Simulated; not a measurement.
Series GeH2X2: PBE-D4/def2-TZVP single points on relaxed structures, gas phase. Binding counts from free atoms in the multiplicity of their measured ground term, without zero-point energy. A dash marks a value that wasn't run or was left out as unsound. The structures are stationary points that may keep the symmetry of their start. Remarks come from the PBE and PBE0 runs and from stability tests at other levels; not every state was tested. HOMO above LUMO (over both spins), or a gap under 0.08 eV within one spin, warns that the state may not be the lowest or that an electron is smeared out.

Problem. Estimate the order by binding per atom (eV), lowest first.
A. Ge(CF3)2H2 (C2H2F6Ge) (singlet)
B. Ge(OAc)2H2 (C4H8GeO4) (singlet)
C. Ge(CN)2H2 (C2H2GeN2) (singlet)
D. GeH2(OiPr)2 (C6H16GeO2) (singlet)
E. Ge(CCH)2H2 (C4H4Ge) (singlet)
F. Ge(eta1-allyl)2H2 (C6H12Ge) (singlet)

Solution. A (3.99), D (4.05), F (4.14), E (4.37), B (4.46), C (4.52).

In full:

| species | atoms | state | geometry | HOMO (eV) | LUMO (eV) | gap (eV) | vertical IE (eV) | vertical triplet (eV) | binding per atom (eV) | point group (within 0.1 Å) | remarks |
| --- | --- | --- | --- | --- | --- | --- | --- | --- | --- | --- | --- |
| Ge(CN)2H2 (C2H2GeN2) | 7 | singlet | r2SCAN-D4/def2-SVP | -8.83 | -2.30 | 6.53 | 11.73 | 6.00 | 4.52 | C2v | – |
| Ge(CCH)2H2 (C4H4Ge) | 9 | singlet | PBE0-D4/def2-SVP | -6.93 | -1.16 | 5.77 | 9.64 | 5.20 | 4.37 | C2v | – |
| Ge(CF3)2H2 (C2H2F6Ge) | 11 | singlet | r2SCAN-D4/def2-SVP | -8.03 | -0.75 | 7.28 | 11.01 | – | 3.99 | C2 | – |
| Ge(vinyl)2H2 (C4H8Ge) | 13 | singlet | PBE-D4/def2-SVP | -6.60 | -1.56 | 5.04 | 9.24 | 4.21 | 4.03 | C2 | – |
| Ge(OAc)2H2 (C4H8GeO4) | 17 | singlet | r2SCAN-D4/def2-SVP | -6.55 | -1.18 | 5.37 | 9.28 | 5.33 | 4.46 | C2v | gap within one spin near zero (+1 doublet), gap within one spin near zero (triplet) |
| Ge(eta1-allyl)2H2 (C6H12Ge) | 19 | singlet | PBE-D4/def2-SVP | -5.67 | -1.17 | 4.51 | 8.00 | 3.99 | 4.14 | C2 | – |
| GeH2(OiPr)2 (C6H16GeO2) | 25 | singlet | PBE-D4/def2-SVP | -6.14 | -0.25 | 5.89 | 8.79 | 5.86 | 4.05 | C2 | – |

The gap (eV) runs from 4.51 (Ge(eta1-allyl)2H2) to 7.28 (Ge(CF3)2H2). The vertical IE (eV) runs from 8.00 (Ge(eta1-allyl)2H2) to 11.73 (Ge(CN)2H2). The vertical triplet (eV) runs from 3.99 (Ge(eta1-allyl)2H2) to 6.00 (Ge(CN)2H2).

Run times: 36 of the runs behind this (inputs of 7 to 25 atoms) took 1.4 to 50 s of wall time each (median 6.3 s), on 2 to 4 threads of various AMD EPYC, Arm Neoverse and Intel Xeon processors, plus one NVIDIA H100 GPU for 11 of the runs. For example: PBE0-D4/def2-TZVP single point (7 runs, 7 to 25 atoms), 1.4 to 7.5 s each on 2 to 4 threads, plus one NVIDIA H100 GPU for 2 of the runs; PBE-D4/def2-SVP relaxation (3 runs, 13 to 25 atoms), 7 to 50 s each on 2 to 4 threads, plus one NVIDIA H100 GPU for one of the runs. This isn't a like-for-like benchmark. The hosts and some GPUs were shared with other jobs. The program was a development build.
